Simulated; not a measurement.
Calculated with an electronic-structure code (gas phase, PBE0-D4/def2-TZVP geometries, no zero-point term in ΔE). CBS: MP2 limit from def2 TZ/QZ plus the TZ coupled-cluster correction, frozen cores. Functionals use def2-TZVPP. B3LYP here is the variant with VWN-RPA as its local correlation; programs differ in this. For Ge outer-core shells are correlated without core-valence functions, which leaves a few kJ/mol of doubt a bond. Scalar relativity is left out up to krypton. One conformer a species, not always the lowest.

Reaction (redistribution): `OC[SiH2]S` + `BO[SiH2][GeH3]` → `S[SiH2][SiH2][GeH3]` + `BOCO`

```
             level  ΔE (kJ/mol)  difference from CCSD(T)/CBS
            PBE-D4         75.4                        -26.7
         r2SCAN-D4         92.6                         -9.5
           ωB97X-V         96.8                         -5.3
           ωB97M-V        104.8                          2.7
               PBE         76.3                        -25.8
            r2SCAN         93.0                         -9.1
              PBE0         83.6                        -18.5
             B3LYP         99.2                         -2.9
     HF/def2-TZVPP        114.3                         12.2
    MP2/def2-TZVPP        107.6                          5.5
SCS-MP2/def2-TZVPP        109.1                          7.0
   CCSD/def2-TZVPP        101.9                         -0.2
CCSD(T)/def2-TZVPP         97.9                         -4.2
SCS-MP2/def2-QZVPP        112.3                         10.2
      HF/CBS(def2)        116.8                         14.7
    CCSD/CBS(def2)        106.1                          4.0
       CCSD(T)/CBS        102.1                            0
```

Largest T1 diagnostic among the species: 0.013.

From PBE to PBE0 (25 % exact exchange), in def2-TZVPP and without D4, ΔE moves by +7.3 kJ/mol. In def2-TZVPP, CCSD(T) changes the Hartree–Fock value by −16.4 kJ/mol (the triples alone add −4.0 kJ/mol) and MP2 changes it by −6.7 kJ/mol.

CCSD(T)/CBS has its own doubt, a few kJ/mol and more with outer-core shells, so smaller differences from it don't rank the levels.

Wall times of runs on species here (9 to 12 atoms): PBE-D4/def2-TZVPP single point (4 runs), 1.9 to 3.1 s each; r2SCAN-D4/def2-TZVPP single point (4 runs), 3.5 to 6.5 s each; wB97X-V/def2-TZVPP single point (4 runs), 5.5 to 11 s each; wB97M-V/def2-TZVPP single point (4 runs), 8.5 to 17 s each; PBE0-D4/def2-TZVP relaxation (4 runs), 21 to 39 s each; CCSD(T)/def2-TZVPP single point (4 runs), 61 s to 4.2 min each. They ran on 2 to 4 threads of various Arm Neoverse and Intel Xeon processors (where recorded). Some hosts were shared, so the times are rough. The program was a development build.
